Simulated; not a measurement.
Ra4+, configuration [Hg] 6p4 (the NIST ground configuration). Method: Dirac Kohn-Sham, PBE, spin-unpolarised, spherical densities, point nucleus; open shells fill j = l - 1/2 first; computed with a radial shooting solver on a logarithmic mesh with Libxc functionals.

Radial electron density D(r) = 4 pi r^2 rho(r):

```
   r/bohr * D(r) (the largest magnitude, 168, reaches the edge; | marks zero)
0.0007645 |   *
0.0008829 |    *
 0.001028 |     *
 0.001187 |       *
 0.001382 |        *
 0.001596 |          *
 0.001858 |            *
 0.002146 |               *
 0.002498 |                  *
 0.002885 |                     *
 0.003358 |                        *
 0.003878 |                            *
 0.004515 |                                *
 0.005214 |                                   *
  0.00607 |                                      *
 0.007011 |                                         *
 0.008162 |                                          *
 0.009426 |                                           *
  0.01097 |                                          *
  0.01267 |                                         *
  0.01464 |                                       *
  0.01704 |                                      *
  0.01968 |                                      *
  0.02291 |                                       *
  0.02645 |                                          *
   0.0308 |                                              *
  0.03557 |                                                   *
  0.04141 |                                                      *
  0.04782 |                                                      *
  0.05567 |                                                   *
  0.06429 |                                               *
  0.07485 |                                            *
  0.08644 |                                            *
   0.1006 |                                                *
   0.1162 |                                                   *
   0.1353 |                                                   *
   0.1562 |                                             *
   0.1819 |                                     *
   0.2101 |                               *
   0.2446 |                                *
   0.2824 |                                   *
   0.3262 |                                    *
   0.3797 |                               *
   0.4385 |                       *
   0.5105 |                *
   0.5896 |            *
   0.6864 |          *
   0.7927 |         *
   0.9228 |       *
    1.066 |     *
    1.241 |   *
    1.433 |  *
    1.668 | *
    1.926 | *
    2.243 |*
     2.59 *
    3.015 *
    3.482 *
    4.054 *
    4.682 *
     5.45 *
```

D(r) has 4 maxima, at r = 0.00958, 0.0449, 0.125, 0.313 bohr, and minima at 0.0192, 0.0792, 0.224 bohr, inside which lie 2.05, 10.93, 30.15 electrons.

Time and hardware: the run behind this needed 0.19 s (wall time) on one thread (processor not recorded).
